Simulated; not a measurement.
Values are calculated unless marked as measured or tabulated.
Ts, configuration [Rn] 5f14 6d10 7s1 7p5 6f1 (a chosen configuration; the ground configuration is not known).

Code: a radial shooting solver on a logarithmic mesh with Libxc functionals. Model: Dirac Kohn-Sham, PBE, spin-unpolarised, spherical densities, finite nucleus; open shells fill j = l - 1/2 first; Fermi nuclear charge, rms radius 6.13 fm (estimated from 0.836 A^(1/3) + 0.57 fm).

Energy parts (eV):
total: -1456509.45
kinetic: 2198521.80
electron-nucleus: -4142435.98
Hartree: 508377.64
exchange-correlation: -20972.91

Orbitals (lengths in bohr, moments of r in powers of bohr):
orbital  occ.  eigenvalue (eV)       <r>      <r^4>    <1/r>
1s1/2       2        -216209.0  0.008990  4.665e-08    209.5
2s1/2       2        -44948.65   0.03680  5.387e-06    57.21
2p1/2       2        -44040.73   0.02801  2.684e-06    58.86
2p3/2       4        -30014.31   0.04237  9.592e-06    30.32
3s1/2       2        -12185.51   0.09839  0.0001971    19.72
3p1/2       2        -11691.97   0.09029  0.0001551    20.00
3p3/2       4        -8273.697    0.1159  0.0003868    12.43
3d3/2       4        -7452.712   0.09851  0.0002301    12.33
3d5/2       6        -6904.968    0.1053  0.0002867    11.33
4s1/2       2        -3574.416    0.2113   0.003684    8.308
4p1/2       2        -3321.043    0.2060   0.003475    8.304
4p3/2       4        -2332.512    0.2522   0.007554    5.746
4d3/2       4        -1928.871    0.2430   0.007029    5.579
4d5/2       6        -1777.826    0.2548   0.008393    5.218
4f5/2       6        -1250.143    0.2337   0.006616    5.011
4f7/2       8        -1205.059    0.2392   0.007181    4.877
5s1/2       2        -982.8546    0.4150    0.05160    3.841
5p1/2       2        -865.1029    0.4191    0.05491    3.762
5p3/2       4        -572.8266    0.5071     0.1167    2.774
5d3/2       4        -398.8610    0.5307     0.1475    2.577
5d5/2       6        -358.9542    0.5555     0.1768    2.428
5f5/2       6        -150.6743    0.6199     0.3144    2.092
5f7/2       8        -141.5270    0.6343     0.3451    2.037
6s1/2       2        -211.1314    0.8249     0.7937    1.751
6p1/2       2        -165.4510    0.8671     0.9916    1.650
6p3/2       4         -97.0539     1.080      2.404    1.231
6d3/2       4         -41.9633     1.301      5.615    1.004
6d5/2       6         -35.6347     1.384      7.286   0.9369
6f5/2       1          -0.4261     16.78     132400  0.06726
6f7/2       0          -0.4257     16.79     132700  0.06710
7s1/2       1         -31.1444     1.855      21.34   0.7106
7p1/2       2         -19.2885     2.130      39.21   0.6118
7p3/2       3         -10.4006     2.851      129.0   0.4402

The highest occupied level is 6f5/2 at -0.426 eV. The density falls to 0.001 e/bohr^3 at r = 4.57 bohr.

Timing: the run behind this took 0.43 s (wall time) on one thread (processor not recorded).
